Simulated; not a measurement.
Values are calculated unless marked as measured or tabulated.
Q: These are the eigenvalues of the occupied orbitals of an atom or ion with whole-number occupations (eV). Code: a radial shooting solver on a logarithmic mesh with Libxc functionals. Model: Dirac Kohn-Sham, relativistic LDA (MacDonald-Vosko exchange, VWN5 correlation), spin-unpolarised, spherical densities, finite nucleus; Fermi nuclear charge, rms radius of each element as measured or else 0.836 A^(1/3) + 0.57 fm.

orbital  eigenvalue
1s1/2     -115783.4
2s1/2     -24731.13
2p1/2     -24034.24
2p3/2     -20441.86
3s1/2     -8931.118
3p1/2     -8621.496
3p3/2     -7752.698
3d3/2     -7272.880
3d5/2     -7090.473

Which element is it, and in what charge state? The configuration may be excited. Open shells, if any, fill j = l - 1/2 first.

A: Z = 91, protactinium, charge +63: Pa63+ in [Ar] 3d10. The list shows which subshells hold electrons but not how many an open one holds; the 1s level, -4255 hartree, gives Z - s = 92.2 by -(Z - s)^2/2, which with screening and relativity narrows Z to a few neighbours, and the depths of the outer levels then fix element, charge and occupations together.

The calculation behind this took 0.06 s of wall time on one thread (processor not recorded).
